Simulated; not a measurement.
Two members of one family (Series CpTiX3), computed with an electronic-structure code in the gas phase. The two geometries come from different levels. Binding counts from free atoms in the multiplicity of their measured ground term, without zero-point energy. Names give formal oxidation states. A dash marks a value that wasn't run or was left out as unsound. The structures are stationary points that may keep the symmetry of their start. Remarks come from the PBE and PBE0 runs and from stability tests at other levels; not every state was tested. HOMO above LUMO (over both spins in singlets and doublets, within one spin in higher multiplets; at PBE or PBE0), or a gap under 0.15 eV within one spin, warns that the state may not be the lowest or that an electron is smeared out.

First: TiCp(NH2)3 (singlet, charge 0, B3LYP-D4/def2-SVP geometry).

| atom | x (Å) | y (Å) | z (Å) |
| --- | --- | --- | --- |
| Ti1 | -0.4248 | -0.0473 | 0.4285 |
| C2 | 1.3592 | -1.0441 | -0.8538 |
| C3 | 1.9010 | 0.0864 | -0.1794 |
| C4 | 1.2826 | 1.2451 | -0.7025 |
| C5 | 0.3527 | 0.8348 | -1.6973 |
| C6 | 0.4169 | -0.5759 | -1.8030 |
| H7 | 1.6138 | -2.0847 | -0.6579 |
| H8 | 2.6430 | 0.0554 | 0.6161 |
| H9 | 1.4510 | 2.2686 | -0.3715 |
| H10 | -0.3023 | 1.4881 | -2.2715 |
| H11 | -0.1947 | -1.1941 | -2.4586 |
| N12 | -1.5455 | 1.4744 | 0.5685 |
| H13 | -1.8718 | 1.7807 | 1.4822 |
| H14 | -1.7833 | 2.1709 | -0.1332 |
| N15 | 0.1234 | -0.2831 | 2.2283 |
| H16 | 0.9021 | 0.1580 | 2.7124 |
| H17 | -0.2485 | -1.0425 | 2.7941 |
| N18 | -1.6169 | -1.5026 | 0.1959 |
| H19 | -2.6149 | -1.3915 | 0.3597 |
| H20 | -1.4429 | -2.3964 | -0.2572 |

```
              level  HOMO (eV)  LUMO (eV)  gap (eV)  vertical IE (eV)  binding per atom (eV)
    PBE-D4/def2-SVP      -4.93      -1.19      3.73                 –                   4.54
   PBE-D4/def2-TZVP      -5.29      -1.51      3.78              7.82                      –
r2SCAN-D4/def2-TZVP      -5.51      -1.40      4.11                 –                      –
   PBE0-D4/def2-SVP      -6.25      -0.29      5.97                 –                   4.39
  PBE0-D4/def2-TZVP      -6.48      -0.51      5.97              8.12                   4.36
```

Metal–donor distances: 5 × C 2.41 to 2.44 Å, 3 × N 1.90 Å. Remarks: gap within one spin near zero at PBE or PBE0 (+1 doublet).

Second: TiCp(OEt)3 (singlet, charge 0, PBE-D4/def2-SVP geometry).

```xyz
35

Ti    0.132    0.462   -0.062
C    -0.005    2.740   -0.838
C    -0.965    1.974   -1.560
C    -0.259    1.034   -2.369
C     1.133    1.209   -2.137
C     1.289    2.260   -1.181
H    -0.230    3.508   -0.089
H    -2.055    2.078   -1.489
H    -0.711    0.288   -3.035
H     1.942    0.616   -2.583
H     2.239    2.619   -0.765
O    -0.680    1.138    1.434
C    -0.643    0.589    2.733
C    -1.715   -0.477    2.937
H     0.367    0.153    2.934
H    -0.789    1.418    3.467
H    -1.690   -0.869    3.975
H    -2.724   -0.058    2.746
H    -1.554   -1.323    2.237
O     1.723   -0.119    0.559
C     3.110   -0.231    0.450
C     3.517   -1.557   -0.188
H     3.522    0.621   -0.147
H     3.559   -0.145    1.468
H     4.621   -1.646   -0.243
H     3.125   -2.409    0.404
H     3.107   -1.639   -1.215
O    -0.753   -1.080   -0.410
C    -1.737   -1.787   -1.103
C    -3.147   -1.293   -0.783
H    -1.554   -1.716   -2.206
H    -1.648   -2.870   -0.844
H    -3.906   -1.889   -1.329
H    -3.354   -1.374    0.304
H    -3.266   -0.228   -1.072
```

Question: What does the change do? Estimate second minus first.

Answer: 
```csv
level,Δ HOMO (eV),Δ LUMO (eV),Δ gap (eV),Δ vertical IE (eV),Δ binding per atom (eV)
PBE-D4/def2-SVP,-0.49,-0.64,-0.16,–,0.10
PBE-D4/def2-TZVP,-0.23,-0.40,-0.17,-0.02,–
r2SCAN-D4/def2-TZVP,-0.24,-0.43,-0.18,–,–
PBE0-D4/def2-SVP,-0.43,-0.64,-0.21,–,0.13
PBE0-D4/def2-TZVP,-0.25,-0.41,-0.16,0.09,0.11
```

Metal–donor distances: 5 × C 2.39 to 2.42 Å, 3 × O 1.80 to 1.83 Å. Remarks: gap within one spin near zero at PBE or PBE0 (+1 doublet).

Wall times: PBE0-D4/def2-SVP single point (3 runs, 20 to 35 atoms), 6 to 39 s each on 2 to 4 threads, plus one NVIDIA H100 GPU for one of the runs; PBE-D4/def2-SVP single point (3 runs, 20 to 35 atoms), 4.1 to 21 s each on 2 to 4 threads, plus one NVIDIA H100 GPU for one of the runs; r2SCAN-D4/def2-TZVP single point (3 runs, 20 to 35 atoms), 11 to 17 s each on 2 to 4 threads, plus one NVIDIA H100 GPU for 2 of the runs; PBE-D4/def2-TZVP single point (6 runs, 20 to 35 atoms), 8 to 23 s each on 2 to 4 threads, plus one NVIDIA H100 GPU for 4 of the runs; PBE0-D4/def2-TZVP single point (7 runs, 20 to 35 atoms), 10 to 63 s each on 2 to 4 threads, plus one NVIDIA H100 GPU for 4 of the runs; B3LYP-D4/def2-SVP relaxation (20 atoms), 68 s on 4 threads; PBE-D4/def2-SVP relaxation (35 atoms), 2.3 min on one NVIDIA H100 GPU, with 2 threads. They ran on 2 to 4 threads of AMD EPYC 7R13 or Arm Neoverse V1, plus one NVIDIA H100 GPU for 13 of the runs. Launch command of the longest: `dft run in.yaml --threads 2 --pin off --events-out ev --progress --plain --max-ram 32768MiB --backend cuda --devices 0, --max-vram 18GiB`. The times give a sense of scale, and aren't a controlled comparison. The hosts and some GPUs were shared, and the program was a development build.
